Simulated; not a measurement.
C2H3BCl, SMILES `C=C[B-]Cl` (charge -1, multiplicity 1).

Z-matrix (Å, degrees):
```
C
C 1 1.3472
H 2 1.0858 1 122.50
H 2 1.0861 3 116.37 1 -179.96
H 1 1.0981 2 116.63 3 1.94
B 1 1.5432 5 113.39 2 -176.68
Cl 6 1.8783 1 108.22 5 -68.91
```
Charge -1, spin multiplicity 1.

Q: Give the natural occupations of the active orbitals, the CASSCF energy and the corrected energy for frozen-core SC-NEVPT2@CASSCF(2e,2o)/aug-cc-pVTZ // B3LYP-D3(BJ)/def2-TZVPD run with an electronic-structure code.

A: 
The natural occupations is 1.92, 0.08 and the CASSCF energy is -561.6879 Ha. The corrected energy is -562.2933 Ha.
